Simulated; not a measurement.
Reactions of H7NOSiSn, SMILES `[NH2][SnH2][SiH2]O`.

Isolated molecules relaxed with PBE0-D4/def2-TZVP; ΔE leaves out vibrations. CCSD(T)/CBS adds triple-zeta CCSD(T) − MP2 to the extrapolated MP2 energy (def2 sets, frozen cores). This one scheme is used for every species. Functionals use def2-TZVPP. def2 core potentials past Kr. For Sn outer-core shells are correlated without core-valence functions, which leaves a few kJ/mol of doubt a bond. One conformer a species, not always the lowest.

```json
{"reaction": "`[NH2][SnH2][SiH2]O` + `CC(C)CO` → `O[SiH2][SnH2][OH]` + `CC(C)CN`", "ωB97M-V (kJ/mol)": "-17"}
{"reaction": "`[NH2][SnH2][SiH2]O` + `C[SiH](O)O` → `C[SiH](O)O[SiH2]O` + `[NH2][SnH3]`", "ωB97M-V (kJ/mol)": "-105"}
{"reaction": "`[NH2][SnH2][SiH2]O` + H₂O → `O[SiH2][SnH2][OH]` + NH₃", "ωB97M-V (kJ/mol)": "-10"}
{"reaction": "`[NH2][SnH2][SiH2]O` + `COCO` → `COC[SiH2]O` + `[NH2][SnH2][OH]`", "ωB97M-V (kJ/mol)": "-23"}
{"reaction": "`[NH2][SnH2][SiH2]O` + `NC(O)(F)F` → `[NH2][SnH2][F]` + `NC(O)(F)[SiH2]O`", "ωB97M-V (kJ/mol)": "-37"}
{"reaction": "`[NH2][SnH2][SiH2]O` + `O[SiH](Cl)Cl` → `O[SiH2][SiH](Cl)Cl` + `[NH2][SnH2][OH]`", "ωB97M-V (kJ/mol)": "129"}
{"reaction": "`[NH2][SnH2][SiH2]O` + `O[Si](Cl)(Cl)Cl` → `[NH2][SnH2][Cl]` + `O[SiH2][Si](O)(Cl)Cl`", "ωB97M-V (kJ/mol)": "26"}
{"reaction": "`[NH2][SnH2][SiH2]O` + CH₄ → `[CH3][SnH2][SiH2]O` + NH₃", "ωB97M-V (kJ/mol)": "27"}
{"reaction": "`[NH2][SnH2][SiH2]O` + `C=C(C)C(=O)Cl` → `O[SiH2][SnH2][Cl]` + `C=C(C)C(N)=O`", "ωB97M-V (kJ/mol)": "-148"}
{"reaction": "`[NH2][SnH2][SiH2]O` → `[OH][SnH2][NH][SiH3]`", "ωB97M-V (kJ/mol)": "29"}
```

(1) Give the CCSD(T)/CBS values in the same order. (An estimate is asked.)

Largest T1 diagnostic: 0.014, for `C=C(C)C(=O)Cl`.

Answers

(1) The calculation gave: -20, -100, -8, -28, -44, 121, 23, 24, -142, 24 kJ/mol.

Wall-clock times of runs on species here (3 to 16 atoms): PBE0-D4/def2-TZVPP single point (26 runs), 0.2 to 8.5 s each on 2 to 4 threads, plus one NVIDIA H100 GPU for 2 of the runs; CCSD(T)/def2-TZVPP single point (26 runs), 0.3 s to 16 min each on 2 to 4 threads, plus one NVIDIA H100 GPU for 6 of the runs. They ran on various AMD EPYC, Arm Neoverse and Intel Xeon processors (where recorded). Some hosts and some GPUs were shared, and the program was a development build.
